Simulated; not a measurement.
All-electron atom: O3+ in [He] 2s2 2p1. Calculated with a radial shooting solver on a logarithmic mesh with Libxc functionals: non-relativistic Kohn-Sham, TPSS, spin-polarised, spherical densities, point nucleus; open shells are filled with parallel spins first; meta-GGA in the generalised Kohn-Sham scheme.

Local quantities along the radius. ELF = 1/(1 + alpha^2) is the electron localisation function; alpha = (tau - tau_W)/tau_unif compares the Pauli kinetic energy density with that of the uniform gas (summed over spins).

```
   r/bohr * ELF (the largest magnitude, 1, reaches the edge; | marks zero)
  0.01143 |                                                      *
  0.01397 |                                                      *
  0.01706 |                                                      *
  0.02083 |                                                      *
  0.02545 |                                                      *
  0.03108 |                                                      *
  0.03796 |                                                      *
  0.04637 |                                                      *
  0.05664 |                                                      *
  0.06917 |                                                      *
  0.08449 |                                                      *
   0.1032 |                                                      *
    0.126 |                                                      *
    0.154 |                                                      *
    0.188 |                                                     *
   0.2297 |                                                 *
   0.2805 |                             *
   0.3426 |       *
   0.4185 |   *
   0.5111 |         *
   0.6243 |                                *
   0.7625 |                                               *
   0.9314 |                                                  *
    1.138 |                                                  *
    1.389 |                                               *
    1.697 |                                       *
    2.073 |                   *
    2.532 |   *
    3.092 *
```

On this mesh the ELF has minima near r = 0.42 bohr, which separate the shells, and maxima near 1.0 (0.93).

Time and hardware: the calculation behind this took 0.1 s of wall time on one thread of Arm Neoverse V2. The host was shared, so the time is rough.
